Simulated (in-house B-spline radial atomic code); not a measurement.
Radial electron density of Md⁺, [Rn] 5f12 7s2. Method: Dirac-Hartree-Fock, average of configuration, Fermi nucleus of rms radius 5.89206 fm. Calculated with a B-spline radial code for spherical atoms.

Columns: r (bohr), 4πr²n(r) (electrons per bohr), bar.

```
0.000198    4.449 #
 0.00025    6.278 #
0.000316    8.761 ##
  0.0004    12.11 ###
0.000505    16.51 ####
0.000639    22.36 #####
0.000807    29.91 #######
 0.00102    39.58 #########
 0.00129    51.74 ###########
 0.00163    66.51 ###############
 0.00206    83.88 ###################
  0.0026    103.2 #######################
 0.00329    123.6 ###########################
 0.00416    142.8 ################################
 0.00526    157.8 ###################################
 0.00664    165.7 #####################################
  0.0084    164.8 ####################################
  0.0106    156.4 ###################################
  0.0134    146.3 ################################
   0.017    144.1 ################################
  0.0214    156.7 ###################################
  0.0271    181.1 ########################################
  0.0342    198.9 ############################################
  0.0433    193.1 ###########################################
  0.0547    170.7 ######################################
  0.0691    164.7 ####################################
  0.0873    187.4 #########################################
    0.11      197 ############################################
   0.139    161.5 ####################################
   0.176    129.8 #############################
   0.223    143.8 ################################
   0.282      142 ###############################
   0.356    93.06 #####################
    0.45    57.12 #############
   0.569    53.22 ############
   0.719    46.35 ##########
   0.908    31.87 #######
    1.15    20.32 ####
    1.45    12.03 ###
    1.83    5.802 #
    2.32    2.403 #
    2.93    1.195 
     3.7   0.6822 
    4.68   0.2987 
    5.91  0.07931 
    7.47  0.01083 
    9.45 0.0006406 
    11.9 1.46e-05
```

On this grid the curve has 4 maxima, near 0.00664, 0.0342, 0.11, 0.223 bohr.

The 5f7/2 radial function P(r) = rR(r), positive near the nucleus, with its small component Q(r) (sign convention: Q ≈ (P' + κP/r)/2c):

```
r (bohr)         P           Q
   0.017   0.00145  -0.0001265
  0.0271   0.00719  -0.0006108
  0.0433   0.03163   -0.002588
  0.0691    0.1143   -0.008929
    0.11    0.3084    -0.02286
   0.176     0.538    -0.03858
   0.282    0.3854    -0.03362
    0.45   -0.3922   -0.003073
   0.719    -1.038     0.01854
    1.15   -0.8681     0.01407
    1.83   -0.3965     0.00494
    2.93   -0.1019   0.0009652
    4.68  -0.01197    9.06e-05
```

The calculation behind this took 1.9 s of wall time on one thread (processor not recorded).
